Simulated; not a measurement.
Exchange energies: the exact (Fock) value of the Kohn-Sham orbitals and density-functional approximations, in hartree. Species: Fr [Rn] 7s1; Bh [Rn] 5f14 6d5 7s2. Calculated with a radial shooting solver on a logarithmic mesh with Libxc functionals: non-relativistic Kohn-Sham, PBE, spin-polarised, spherical densities, point nucleus. Every spin shell is full or empty, so the densities are truly spherical. Functionals are evaluated on that one density, not self-consistently.

\begin{tabular}{lrr}
functional & Fr & Bh \\ \hline
exact & -394.333 & -553.071 \\
LDA & -379.72 & -534.66 \\
RPBE & -393.27 & -551.74 \\
PW91 & -394.34 & -553.24 \\
PW86 & -392.53 & -550.39 \\
OPTX & -401.98 & -565.38 \\
WC & -391.81 & -550.02 \\
AM05 & -380.43 & -535.48 \\
SOGGA & -387.29 & -544.20 \\
B86b & -394.15 & -552.91 \\
EV93 & -392.04 & -549.85 \\
APBE & -395.07 & -554.08 \\
TPSS & -392.41 & -550.32 \\
revTPSS & -390.64 & -548.18 \\
MS2 & -391.55 & -549.27 \\
Tao-Mo & -390.90 & -548.50 \\
\end{tabular}

Cost: of two timed runs behind this, the shorter needed 0.46 s of wall time and the longer 0.53 s, on one thread (processor not recorded).
